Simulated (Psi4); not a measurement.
The Psi4 input:
```
memory 2 GB

molecule {
0 2
  P     0.00300800   -0.00080054    0.11434732
  H    -0.02238001    1.00221204   -0.85063528
  H    -0.02274002   -0.99020401   -0.86457453
}

set basis 6-311g**
set reference uks

energy('pbe')
print_variables()
```

Task: What is the computed number of basis functions (Psi4 1.11 with PBE/6-311G**)?

Result: 38

Task: What <S^2> does PBE/6-311G** give?

Result: 0.753

Task: Give the nuclear repulsion energy at the level PBE/6-311G**.

Result: 11.6697 Eh

Task: Predict the total energy from PBE/6-311G**.

Result: -342.3436 Eh

Task: What dipole moment does PBE/6-311G** give?

Result: 0.87 D

These values belong to the state on which the SCF converged, which isn't shown to be the lowest.
